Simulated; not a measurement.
All-electron atom: Lr XIV in [Rn] 5f4 (the NIST ground configuration).

Calculated with a radial shooting solver on a logarithmic mesh with Libxc functionals: Dirac Kohn-Sham, exchange-only PBE, spin-unpolarised, spherical densities, finite nucleus; open shells fill j = l - 1/2 first; Fermi nuclear charge, rms radius 5.95 fm (estimated from 0.836 A^(1/3) + 0.57 fm).

Energy parts (eV):
| part | energy |
|---|---|
| total | -1024998.60 |
| kinetic | 1349952.49 |
| electron-nucleus | -2710122.56 |
| Hartree | 350860.87 |
| exchange | -15689.40 |

Orbitals (lengths in bohr, moments of r in powers of bohr):
orbital  occ.  eigenvalue (eV)       <r^4>      <r^2>
1s1/2       2        -153521.6   1.047e-07  0.0001871
2s1/2       2        -30212.44  0.00001332   0.002700
2p1/2       2        -29313.91   7.274e-06   0.001800
2p3/2       4        -22485.10  0.00001721   0.002953
3s1/2       2        -8096.103   0.0004737    0.01760
3p1/2       2        -7671.489   0.0003909    0.01557
3p3/2       4        -6052.243   0.0007284    0.02156
3d3/2       4        -5385.732   0.0004473    0.01594
3d5/2       6        -5082.341   0.0005291    0.01750
4s1/2       2        -2390.800    0.009092    0.07973
4p1/2       2        -2190.254    0.008954    0.07822
4p3/2       4        -1743.759     0.01544     0.1033
4d3/2       4        -1428.497     0.01516    0.09971
4d5/2       6        -1350.614     0.01743     0.1072
4f5/2       6        -935.9939     0.01546    0.09502
4f7/2       8        -913.9012     0.01650    0.09838
5s1/2       2        -761.4108      0.1377     0.3154
5p1/2       2        -675.9151      0.1543     0.3315
5p3/2       4        -553.0940      0.2585     0.4300
5d3/2       4        -426.0095      0.3497     0.4922
5d5/2       6        -406.9512      0.3991     0.5261
5f5/2       4        -257.7095      0.7790     0.7094
5f7/2       0        -253.6790      0.8256     0.7309
6s1/2       2        -294.4324       1.891      1.182
6p1/2       2        -261.9842       2.349      1.312
6p3/2       4        -228.8353       3.728      1.659

The highest occupied level is 6p3/2 at -228.84 eV. The configuration is held as typed, so some empty levels lie below it. The density falls to 0.001 e/bohr^3 at r = 2.43 bohr. Summed over all electrons, <r^2> = 26.07 bohr^2, which gives a Langevin (diamagnetic) susceptibility term of -20.7 x 10^-6 cm^3/mol.

Time and hardware: the run behind this took 0.17 s (wall time) on one thread (processor not recorded).
